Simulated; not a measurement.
Compare A (`CO[SiH](N)S`) with its isomer B (`NC(O)S[SiH3]`).

Gas-phase electronic energies from the program, PBE0-D4/def2-TZVP geometries. CCSD(T)/CBS adds triple-zeta CCSD(T) − MP2 to the extrapolated MP2 energy (def2 sets, frozen cores). DFT in def2-TZVPP. B3LYP here is the variant with VWN-RPA as its local correlation; programs differ in this. Each species was taken in one conformer, which may not be the lowest.

A:

Z-matrix (Å, degrees):
```
C
O 1 1.410
H 1 1.091 2 108.2
H 1 1.096 2 111.6 3 -119.4
H 1 1.095 2 111.3 3 119.3
Si 2 1.638 1 123.6 3 169.6
S 6 2.138 2 105.3 1 66.0
N 6 1.696 2 113.3 1 -174.5
H 6 1.485 2 109.2 1 -54.3
H 7 1.343 6 93.8 2 -176.1
H 8 1.007 6 120.7 2 77.6
H 8 1.007 6 120.5 2 -71.5
```

B:

```xyz
12

N     1.648   -1.184   -0.906
C     0.690   -0.211   -0.505
O    -0.500   -0.377   -1.215
S     0.259   -0.312    1.290
Si   -1.443    0.975    1.297
H     1.379   -2.111   -0.597
H     2.572   -0.972   -0.555
H     1.119    0.784   -0.668
H    -0.255   -0.459   -2.145
H    -1.139    2.207    0.522
H    -2.666    0.336    0.757
H    -1.665    1.324    2.724
```

(1) Which is lower in electronic energy at CCSD(T)/CBS, and by how much? (Estimate.)

(2) Give E(B) − E(A) in kJ/mol with B2PLYP, CCSD/def2-TZVPP, r2SCAN-D4, HF/def2-TZVPP, B3LYP-D4, PBE0-D4, MP2/def2-TZVPP. (Best estimate.)

Largest T1 diagnostic: 0.012.

Results:

(1) The program gave: A, by 248.0 kJ/mol.

(2) The calculation gave: B2PLYP 250.2, CCSD/def2-TZVPP 250.6, r2SCAN-D4 242.1, HF/def2-TZVPP 266.2, B3LYP-D4 245.9, PBE0-D4 232.7, MP2/def2-TZVPP 251.1. None reverses the order clearly.

From PBE to PBE0 (25 % exact exchange), in def2-TZVPP and without D4, E(B) − E(A) moves by +10.5 kJ/mol. In def2-TZVPP, CCSD(T) changes the Hartree–Fock value by −21.1 kJ/mol (the triples alone add −5.5 kJ/mol) and MP2 changes it by −15.2 kJ/mol.

Wall-clock times of runs on species here (12 atoms): PBE0-D4/def2-TZVPP single point (2 runs), 1.2 to 2.5 s each; r2SCAN-D4/def2-TZVPP single point (2 runs), 1.7 to 3.3 s each; B3LYP-D4/def2-TZVPP single point (2 runs), 2 to 4 s each; PBE0-D4/def2-TZVP relaxation (2 runs), 22 to 36 s each; PBE0-D4/def2-TZVP vibrational analysis, 72 s; CCSD(T)/def2-TZVPP single point (2 runs), 59 s to 1.9 min each. They ran on 4 threads of AMD EPYC 9R45 or Intel Xeon Platinum 8488C. The hosts were shared, so the times are rough. The program was a development build.
